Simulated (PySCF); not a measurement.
C5H9Cl, SMILES CC1(CCl)CC1. Atoms are numbered in the order given.

```xyz
15

C      1.4625     0.2699    -1.0348
C      0.4118    -0.5252    -0.3010
C     -0.0009     0.0362     1.0296
Cl    -0.8491     1.6128     0.8640
C     -0.6436    -1.2382    -1.0952
C      0.4283    -2.0288    -0.4047
H      1.7062    -0.1935    -2.0018
H      1.1039     1.2931    -1.2250
H      2.3923     0.3370    -0.4466
H     -0.6941    -0.6371     1.5516
H      0.8692     0.2167     1.6774
H     -1.6576    -1.2698    -0.6868
H     -0.6034    -1.1492    -2.1840
H      0.1527    -2.6161     0.4761
H      1.2167    -2.4814    -1.0124
```
Charge 0, spin multiplicity 1.

Geometry: PBE0-D3(BJ)/def2-SVP. Other conformers were not sampled.

Level of theory: PBE/def2-TZVP run with PySCF.

ESP charges are fitted to the potential on shells at 1.4 to 2.0 van der Waals radii. Atomic charges (e):

```csv
atom,IAO,meta-Löwdin,Mulliken,ESP fit,Löwdin
C1,-0.43,-0.35,___,-0.69,-0.27
C2,0.03,0.05,0.10,0.51,-0.33
C3,-0.24,-0.17,-0.14,-0.60,-0.45
Cl4,-0.12,-0.14,___,-0.11,0.26
C5,-0.30,-0.24,-0.22,-0.38,-0.21
C6,-0.30,-0.25,-0.25,-0.42,-0.20
H7,0.14,0.11,___,0.19,0.13
H8,0.15,0.13,___,0.19,0.13
H9,0.14,0.11,___,0.18,0.13
H10,0.16,0.13,___,0.25,0.13
H11,0.16,0.13,___,0.24,0.13
H12,0.15,0.12,0.11,0.17,0.14
H13,0.15,0.12,0.11,0.16,0.14
H14,0.15,0.12,0.11,0.15,0.13
H15,0.15,0.12,0.11,0.17,0.14
```

**Question.** What belongs in the gaps? (Estimate from the structure and the level; the computed values follow.)

**Answer.** 
- C1, Mulliken: -0.37
- Cl4, Mulliken: -0.16
- H7, Mulliken: 0.11
- H8, Mulliken: 0.13
- H9, Mulliken: 0.11
- H10, Mulliken: 0.13
- H11, Mulliken: 0.13

Computed Mayer and Wiberg (Löwdin basis) orders of the bonds:
```
bond    Mayer  Wiberg
------  -----  ------
C1–C2    1.01    1.21
C2–C3    1.01    1.20
C3–Cl4   1.08    1.59
C2–C5    0.92    1.17
C2–C6    0.92    1.16
C5–C6    1.01    1.27
C1–H7    0.96    0.89
C1–H8    0.96    0.89
C1–H9    0.96    0.89
C3–H10   0.94    0.87
C3–H11   0.96    0.87
C5–H12   0.95    0.86
C5–H13   0.95    0.86
C6–H14   0.95    0.86
C6–H15   0.95    0.86
```
